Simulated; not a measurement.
Input (B3LYP-D3(BJ)/def2-TZVP):

Input:
```yaml
crystal:
  periodic: [false, false, false]
  atoms:
    - {symbol: Ge, position_ang: [0.02257596, -0.00070959, 0.79622293]}
    - {symbol: F, position_ang: [0.64189797, 1.16695992, -0.42347838]}
    - {symbol: F, position_ang: [-0.66026157, -1.13246087, -0.42361711]}
basis:
  gaussian:
    orbitals: def2-TZVP
hamiltonian:
  xc: b3lyp
  dispersion: d3bj
relax: {f_tol: 0.002, max_steps: 150}
```

Output:

```
Functional definition: B3LYP
integrals: 0.03 GiB planned
701 factors; their error is unknown
mean field: 0.31 GiB planned
mean field evaluation 1: about -61952.7083 eV, gradient 5.8e1 eV
mean field evaluation 2: about -61923.8549 eV, gradient 1.5e2 eV
mean field evaluation 4: about -61957.6254 eV, gradient 2.5e0 eV
mean field evaluation 8: about -61957.8634 eV, gradient 3.7e-2 eV
mean field -61957.86337429 eV, -2276.9094824569 hartree, gradient 5.2e-5 eV, S^2 0.000000; 0 other end points of the search recorded, 0 dependent functions left out
the calculation of the forces begins
reference -61957.86352848 eV, -2276.9094881232 hartree; 25, 25 occupied and 85, 85 virtual orbitals, 701 factors
relax step   1: F+E_penalty+E_count = -61957.91764360 eV  Δ(F+E_penalty+E_count) = +0.000e0 eV  max|allowed force component| = 1.494e0 eV/Å  Δτ_max = 0.0000 Å  (26 SCF iters, accepted)
these checks for a lower state are left out or cut short: starts, cluster_reference, orbital_swaps, neighbouring_geometries, increment
integrals: 0.03 GiB planned
701 factors; their error is unknown
mean field: 0.31 GiB planned
mean field evaluation 16: about -61957.6524 eV, gradient 2.9e0 eV
mean field -61957.89954202 eV, -2276.9108115965 hartree, gradient 1.1e-5 eV, S^2 0.000000; 0 other end points of the search recorded, 0 dependent functions left out
the calculation of the forces begins
reference -61957.89969529 eV, -2276.9108172291 hartree; 25, 25 occupied and 85, 85 virtual orbitals, 701 factors
relax step   2: F+E_penalty+E_count = -61957.95368364 eV  Δ(F+E_penalty+E_count) = -3.604e-2 eV  max|allowed force component| = 5.676e-1 eV/Å  Δτ_max = 0.0372 Å  (29 SCF iters, accepted)
these checks for a lower state are left out or cut short: starts, cluster_reference, orbital_swaps, neighbouring_geometries, increment
integrals: 0.03 GiB planned
701 factors; their error is unknown
mean field: 0.31 GiB planned
mean field -61957.90925324 eV, -2276.9111684774 hartree, gradient 1.1e-5 eV, S^2 0.000000; 0 other end points of the search recorded, 0 dependent functions left out
the calculation of the forces begins
reference -61957.90940635 eV, -2276.9111741040 hartree; 25, 25 occupied and 85, 85 virtual orbitals, 701 factors
relax step   3: F+E_penalty+E_count = -61957.96353001 eV  Δ(F+E_penalty+E_count) = -9.846e-3 eV  max|allowed force component| = 1.770e-2 eV/Å  Δτ_max = 0.0186 Å  (30 SCF iters, accepted)
these checks for a lower state are left out or cut short: starts, cluster_reference, orbital_swaps, neighbouring_geometries, increment
integrals: 0.03 GiB planned
701 factors; their error is unknown
mean field: 0.31 GiB planned
mean field evaluation 32: about -61957.6782 eV, gradient 3.1e-1 eV
mean field -61957.90933986 eV, -2276.9111716605 hartree, gradient 2.6e-5 eV, S^2 0.000000; 0 other end points of the search recorded, 0 dependent functions left out
the calculation of the forces begins
reference -61957.90949302 eV, -2276.9111772892 hartree; 25, 25 occupied and 85, 85 virtual orbitals, 701 factors
relax step   4: F+E_penalty+E_count = -61957.96364310 eV  Δ(F+E_penalty+E_count) = -1.131e-4 eV  max|allowed force component| = 1.496e-3 eV/Å  Δτ_max = 0.0044 Å  (29 SCF iters, accepted)
integrals: 0.03 GiB planned
701 factors; their error is unknown
mean field: 0.31 GiB planned
mean field -61957.90933986 eV, -2276.9111716604 hartree, gradient 2.6e-5 eV, S^2 0.000000; 1 other end points of the search recorded, 0 dependent functions left out
the calculation of the forces begins
reference -61957.90949302 eV, -2276.9111772892 hartree; 25, 25 occupied and 85, 85 virtual orbitals, 701 factors
Total energy: -61957.96379626 eV, -2276.9131728965 hartree
Atom 0 at     0.021516    -0.000160     0.756325 Å, force    -0.000038     0.000023    -0.001496 eV/Å
Atom 1 at     0.642290     1.166443    -0.403549 Å, force     0.000473     0.000790     0.000749 eV/Å
Atom 2 at    -0.659594    -1.132493    -0.403649 Å, force    -0.000434    -0.000813     0.000748 eV/Å
Dipole moment:     0.014305    -0.008125     0.550006 e Å
```
